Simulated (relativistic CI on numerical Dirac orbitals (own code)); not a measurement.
U3+: 6p photoemission

Computed with this model: Dirac-Coulomb-Breit CI, KLI orbitals optimised for each configuration, QED by a radiative potential, valence Slater integrals scaled by 0.7, multiplet model of photoemission in the sudden approximation; configurations [Rn] 5f3 → [Xe] 4f14 5d10 5f3 6s2 6p5; 80 K; Lorentzian 0.8 eV and Gaussian 0.5 eV FWHM. Energies are those of the free ion, without screening or charge transfer. The energies are binding energies and can lie tens of eV above those of solids. S is read from ⟨S²⟩ = S(S + 1).

free ion: ground-state S = 1.38, centroid 50.84 eV. Peaks (eV, height): 47.4 (100), 57.0 (46), 58.3 (26), 58.9 (28).

Strongest unbroadened transitions for free ion:

```
Energy (eV)  Relative strength
      46.57               60.9
      46.80               56.5
      47.13               42.8
      47.42               72.6
      47.58               45.5
      47.71               57.0
      48.01                4.1
      48.13                4.6
      48.63                7.2
      49.18                4.4
      49.21                4.4
      49.31                1.8
      49.45                4.8
      56.99              100.0
      58.14               30.4
      58.72               10.7
      59.01               37.7
      59.21                5.6
```
